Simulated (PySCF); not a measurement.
The aim was a calculation of BF$_{3}$ (SMILES FB(F)F), singlet, geometry from GFN2-xTB with DF-MP2/cc-pVDZ in PySCF.

Input for PySCF:
```python
from pyscf import gto, scf, mp

mol = gto.M(
    atom='''
B    -0.000000    0.000000   -0.000000
F    -0.006598    1.300362   -0.000881
F     1.129442   -0.644465    0.003252
F    -1.122844   -0.655897   -0.002371
''',
    basis='cc-pvdz',
    charge=0,
    spin=0,
    verbose=4,
)

mf = scf.RHF(mol)
mf = mf.density_fit(auxbasis='def2-universal-jkfit')
mf.kernel()

pt = mp.MP2(mf, frozen=[1, 2, 3, 4])
pt.kernel()
print('E(MP2) = %.10f' % pt.e_tot)
```

It wrote (shortened):

```
PySCF version 2.14.0

[INPUT] verbose = 4
[INPUT] num. atoms = 4
[INPUT] num. electrons = 32
[INPUT] charge = 0
[INPUT] spin (= nelec alpha-beta = 2S) = 0
[INPUT] symmetry False subgroup None
[INPUT] Mole.unit = angstrom
[INPUT] Symbol           X                Y                Z      unit          X                Y                Z       unit  Magmom
[INPUT]  1 B      0.000000000000   0.000000000000   0.000000000000 AA    0.000000000000   0.000000000000   0.000000000000 Bohr   0.0
[INPUT]  2 F     -0.006598000000   1.300362000000  -0.000881000000 AA   -0.012468412970   2.457328042792  -0.001664848716 Bohr   0.0
[INPUT]  3 F      1.129442000000  -0.644465000000   0.003252000000 AA    2.134336053581  -1.217862346868   0.006145389357 Bohr   0.0
[INPUT]  4 F     -1.122844000000  -0.655897000000  -0.002371000000 AA   -2.121867640611  -1.239465695924  -0.004480540641 Bohr   0.0

nuclear repulsion = 112.029218780871
number of shells = 20
number of NR pGTOs = 104
number of NR cGTOs = 56
basis = cc-pvdz
ecp = {}

******** <class 'pyscf.df.df_jk.DFRHF'> ********
method = DFRHF
initial guess = minao
damping factor = 0
level_shift factor = 0
DIIS = <class 'pyscf.scf.diis.CDIIS'>
diis_start_cycle = 1
diis_space = 8
diis_damp = 0
SCF conv_tol = 1e-09
SCF conv_tol_grad = None
SCF max_cycles = 50
direct_scf = False
Set gradient conv threshold to 3.16228e-05
Initial guess from minao.
******** <class 'pyscf.df.df.DF'> ********
auxbasis = def2-universal-jkfit
init E= -323.642707783952
  HOMO = -0.638185066921379  LUMO = 0.119890690750643  gap/eV = 20.62829
cycle= 1 E= -323.112554302078  delta_E= 0.53  |g|= 0.682  |ddm|= 1.86
  HOMO = -0.615006756550214  LUMO = 0.154071224270902  gap/eV = 20.92768
cycle= 2 E= -323.182744830736  delta_E= -0.0702  |g|= 0.341  |ddm|= 0.693
  HOMO = -0.665074771658092  LUMO = 0.176621981634408  gap/eV = 22.90374
cycle= 3 E= -323.200486384625  delta_E= -0.0177  |g|= 0.0402  |ddm|= 0.182
  HOMO = -0.65419444942471  LUMO = 0.18517805174642  gap/eV = 22.84049
cycle= 4 E= -323.200837141036  delta_E= -0.000351  |g|= 0.00702  |ddm|= 0.0324
  HOMO = -0.65610970369209  LUMO = 0.184117108489896  gap/eV = 22.86374
cycle= 5 E= -323.200853946862  delta_E= -1.68e-05  |g|= 0.00106  |ddm|= 0.00857
  HOMO = -0.656365542338903  LUMO = 0.184022201947269  gap/eV = 22.86812
cycle= 6 E= -323.200854466441  delta_E= -5.2e-07  |g|= 0.000184  |ddm|= 0.00134
  HOMO = -0.656397669901569  LUMO = 0.184055747332876  gap/eV = 22.86990
cycle= 7 E= -323.200854482778  delta_E= -1.63e-08  |g|= 2.81e-05  |ddm|= 0.000224
  HOMO = -0.656401056652345  LUMO = 0.184056886168231  gap/eV = 22.87003
cycle= 8 E= -323.200854483162  delta_E= -3.85e-10  |g|= 3.85e-06  |ddm|= 4.47e-05
  HOMO = -0.656401094371169  LUMO = 0.184057049652683  gap/eV = 22.87003
Extra cycle  E= -323.200854483169  delta_E= -6.71e-12  |g|= 1.57e-06  |ddm|= 4.3e-06
converged SCF energy = -323.200854483169

******** <class 'pyscf.mp.dfmp2.DFRMP2'> ********
nocc = 12, nmo = 52
frozen orbitals [1, 2, 3, 4]
E(DFRMP2) = -323.783009073579  E_corr = -0.582154590410018
E(SCS-DFRMP2) = -323.754880436751  E_corr = -0.554025953582246
E_corr(same-spin) = -0.166799486434356
E_corr(oppo-spin) = -0.415355103975662
E(MP2) = -323.7830090736
```

Diagnose this run.

The frozen orbitals were listed from 1, but PySCF counts from 0. The run ends without an error, but with the wrong result: -323.78301 Eh against -323.83659 Eh for the correct input (33.62 kcal/mol). Signs: MP2 correlation energy -0.5822 Eh in place of -0.6357 Eh. Mend: frozen=4.
```diff
-pt = mp.MP2(mf, frozen=[1, 2, 3, 4])
+pt = mp.MP2(mf, frozen=4)
 pt.kernel()
```
